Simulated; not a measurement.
Reactions of C2H8OSeSi, SMILES `CO[SiH](C)[SeH]`.

Isolated molecules relaxed with PBE0-D4/def2-TZVP; ΔE leaves out vibrations. CBS: MP2 limit from def2 TZ/QZ plus the TZ coupled-cluster correction, frozen cores. This one scheme is used for every species. DFT in def2-TZVPP. No spin–orbit coupling; open shells (•) take unrestricted orbitals. For Se outer-core shells are correlated without core-valence functions, which leaves a few kJ/mol of doubt a bond. Scalar relativity is left out up to krypton. One conformer a species, not always the lowest. Close contacts that the SMILES don't draw, and that count in the energies: Se···Al 2.74 Å in `[OH][Al]([F])[CH2][SeH]`.

```
                                                                             reaction  B2PLYP (kJ/mol)  MP2/CBS(def2) (kJ/mol)
                              `CO[SiH](C)[SeH]` + `CC=O` → `CO[SiH](C)C` + `O=C[SeH]`               58                      68
                                         `CO[SiH](C)[SeH]` → `C[O]`• + `C[SiH][SeH]`•              478                     545
      `CO[SiH](C)[SeH]` + `C#C[SiH2]C[SiH3]` → `[SiH3]C[SiH2][SeH]` + `C#C[SiH](C)OC`                3                       2
                                   `CO[SiH](C)[SeH]` + H–F → `C[SiH](F)[SeH]` + CH₃OH              -41                     -30
                                                  `CO[SiH](C)[SeH]` → `CO[SiH2][Se]C`               59                      60
                                      `CO[SiH](C)[SeH]` + HCl → `CO[SiH](C)Cl` + H₂Se              -44                     -37
`CO[SiH](C)[SeH]` + `C[CH2][Al]([OH])[F]` → `[OH][Al]([F])[CH2][SeH]` + `CO[SiH](C)C`               55                      58
                                       `CO[SiH](C)[SeH]` + NH₃ → `CO[SiH](C)N` + H₂Se                8                      18
                           `CO[SiH](C)[SeH]` + `CNC=N` → `C/N=C/NC` + `CO[SiH2][SeH]`               71                      80
                                   `CO[SiH](C)[SeH]` + H₂S → `C[SiH](S)[SeH]` + CH₃OH               47                      40
```

(1) Give the CCSD(T)/CBS values in the same order. (Estimate.)

Largest T1 diagnostic: 0.019, for `C[O]`•.

## Answers

(1) Computed: 67, 506, 2, -34, 60, -38, 55, 13, 78, 43 kJ/mol.

Wall-clock times of runs on species here (2 to 15 atoms): PBE0-D4/def2-TZVPP single point (25 runs), 0.15 to 4.2 s each on 2 to 4 threads, plus one NVIDIA H100 GPU for 4 of the runs; PBE0-D4/def2-TZVP relaxation (25 runs), 0.6 to 65 s each on 2 to 4 threads, plus one NVIDIA H100 GPU for 4 of the runs; CCSD(T)/def2-TZVPP single point (25 runs), 0.25 s to 10 min each on 2 to 4 threads, plus one NVIDIA H100 GPU for 4 of the runs; PBE0-D4/def2-TZVP vibrational analysis (20 runs), 1.2 s to 3.8 min each on 2 to 4 threads, plus one NVIDIA H100 GPU for one of the runs. They ran on various AMD EPYC, Arm Neoverse and Intel Xeon processors (where recorded). Some hosts and some GPUs were shared, so the times are rough. The program was a development build.
